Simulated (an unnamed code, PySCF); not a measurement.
Constitutional and geometric isomers with formula C2H4N2. Isolated molecules, 0 K electronic values unless said otherwise. One relaxed conformer stands for each flexible species; it need not be the lowest. Strings in code marks are SMILES.

Quantity: electronic energy of isomers of C2H4N2 relative to `CNC#N`, in kJ/mol. The restricted reference of `[H]/N=C\C=N/[H]` and `[H]/N=C\N=C` is unstable towards unrestricted orbitals.

Level 1: frozen-core CCSDT(Q)/6-31g // B3LYP-D3(BJ)/def2-TZVP (unnamed code)
Level 2: PBE-D3(BJ)/def2-TZVP // B3LYP-D3(BJ)/def2-TZVP (PySCF)
Level 3: B3LYP/6-311+G** // B3LYP-D3(BJ)/def2-TZVP (PySCF)
Level 4: BP86/6-31G* // B3LYP-D3(BJ)/def2-TZVP (PySCF)

| species | level 1 | level 2 | level 3 | level 4 |
|---|---|---|---|---|
| `NC#CN` | (withheld) | (withheld) | 121.9 | (withheld) |
| `N=C=CN` | 123.6 | (withheld) | 83.5 | 92.1 |
| `[H]/N=C\C=N/[H]` (N–C–C–N torsion 180°) | (withheld) | 33.58 | 40.43 | 38.09 |
| `CN=C=N` | 51.2 | -13.13 | 1.62 | -9.81 |
| `[H]/N=C\N=C` (C–N–C–N torsion 68°) | 72.0 | 40.87 | 50.3 | 38.98 |

Problem. Fill in the missing entries.

Solution. 
- `NC#CN`, level 1: 151.8
- `NC#CN`, level 2: 119.7
- `NC#CN`, level 4: 151.3
- `N=C=CN`, level 2: 72.2
- `[H]/N=C\C=N/[H]` (N–C–C–N torsion 180°), level 1: 57.4
